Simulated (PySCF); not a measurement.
Computed spin Hamiltonian

Species: C₆H₁₁O₂ (doublet state).
Atom-mapped SMILES: `[CH2:1][C@@H:2]([CH3:3])[C@H:4]([CH3:5])[C:6](=[O:7])[OH:8]` (hydrogens: H9, H10 on C1; H11 on C2; H12, H13, H14 on C3; H15 on C4; H16, H17, H18 on C5; H19 on O8)

Geometry (GFN2-xTB, Å), atoms numbered from 1 in this order:
```
atom  x, y, z in Å
C1    -0.8900   -1.0664   -1.6856
C2    -0.7021    0.0357   -0.7349
C3    -1.6687   -0.0551    0.4427
C4     0.8007    0.0828   -0.2566
C5     1.1766   -1.1247    0.5916
C6     1.0134    1.3658    0.5029
O7     1.0186    1.4935    1.6987
O8     1.1691    2.4112   -0.3271
H9    -0.4126   -1.0413   -2.6463
H10   -1.4274   -1.9510   -1.4060
H11   -0.8534    0.9928   -1.2562
H12   -1.4259    0.6795    1.2060
H13   -2.6834    0.1287    0.0970
H14   -1.6365   -1.0439    0.8920
H15    1.4159    0.1264   -1.1595
H16    0.8715   -2.0404    0.0920
H17    0.6963   -1.0639    1.5638
H18    2.2525   -1.1511    0.7500
H19    1.2758    3.2307    0.1810
```

The hyperfine couplings belong to this conformer and change with its torsions.

The calculation used UKS B3LYP, pcH-1 on C H O, non-relativistic, mean-field spin-orbit, GIAO (PySCF). The structure is a single GFN2-xTB conformer in the gas phase; no vibrational or solvent corrections. A GFN2-xTB geometry isn't a minimum of the functional, and hyperfine couplings can be far from their values at a DFT geometry. Stability of the SCF solution: not tested.

- g1, g2, g3: 2.00218, 2.00275, 2.00296
- g_iso: 2.00263
- Form of g: rhombic: the two nearest values differ by 27 % of g3 − g1
- ⟨S²⟩: 0.7537 (exact 0.7500)
- α and β electrons: 32, 31
- HOMO–LUMO gap, α and β orbitals: 5.86, 5.83 eV
- Total energy: -385.70422 Eh

Isotropic coupling and dipolar principal values T1 to T3, in MHz:

```tsv
atom	isotope	a_iso	T1	T2	T3	Mulliken spin population
C1	13C	89.9	-80.7	-80.0	160.7	1.07
C2	13C	-31.7	-1.8	-0.6	2.5	-0.09
C3	13C	2.6	-1.2	-0.9	2.1	0.00
C4	13C	71.6	-6.0	-5.6	11.5	0.05
C5	13C	1.1	-1.6	-0.1	1.7	0.01
C6	13C	4.9	-1.0	-0.9	1.9	0.00
O7	17O	-1.3	-3.6	1.5	2.1	0.01
O8	17O	-2.2	-0.4	-0.1	0.4	0.00
H9	1H	-61.9	-38.8	-0.4	39.2	-0.05
H10	1H	-63.8	-39.4	0.3	39.1	-0.05
H11	1H	82.1	-5.2	-4.3	9.5	0.03
H12	1H	-0.2	-1.7	-1.6	3.3	0.00
H13	1H	-1.7	-3.4	-2.7	6.0	0.00
H14	1H	-1.4	-3.2	-2.8	6.0	0.00
H15	1H	-1.6	-5.5	-2.2	7.6	0.00
H16	1H	-0.5	-5.6	-3.1	8.7	0.00
H17	1H	1.8	-1.8	-1.2	3.1	0.00
H18	1H	-0.2	-1.9	-1.0	2.9	0.00
H19	1H	0.4	-0.7	-0.5	1.2	0.00
```

Largest spin populations (Mulliken): C1 (+1.07) and C2 (-0.09). C1 is the only atom above +0.15. The angles at C1 add up to 359.8°, so it is planar; its axial dipolar tensor and the negative couplings of its protons fit spin in a p orbital normal to that plane.

Axes: g3 points within 8° of the C1–H9 bond.

Under fast tumbling the dipolar parts average out, and these isotropic splittings remain: 1 × 1H (H11, I = 1/2, 2 lines) with 2.93 mT, 2 × 1H (H9/H10, I = 1/2, 3 lines) with 2.24 mT, 1 × 1H (H15, I = 1/2, 2 lines) with 0.06 mT and 3 × 1H (H12/H13/H14, I = 1/2, 4 lines) with 0.04 mT.

Class means assume fast exchange of nuclei equivalent by connectivity; if that motion is slow, each nucleus keeps its own coupling.

The 13C coupling of C1 (89.9 MHz) shows only in satellite lines or after enrichment, since that isotope makes up about 1.07 % of natural carbon.

β density exceeds α density at some nuclei, such as C2 (-0.0282) and H9/H10 (-0.0141), spin density in bohr⁻³. In a single determinant that takes different orbitals for the two spins, that is spin polarisation.

Time: 2.4 min (with the writing of density and orbital grids); peak memory 0.97 GiB. Hardware: one thread of an Arm Neoverse N1, shared host with 64 logical CPUs at a one-minute load of 29.
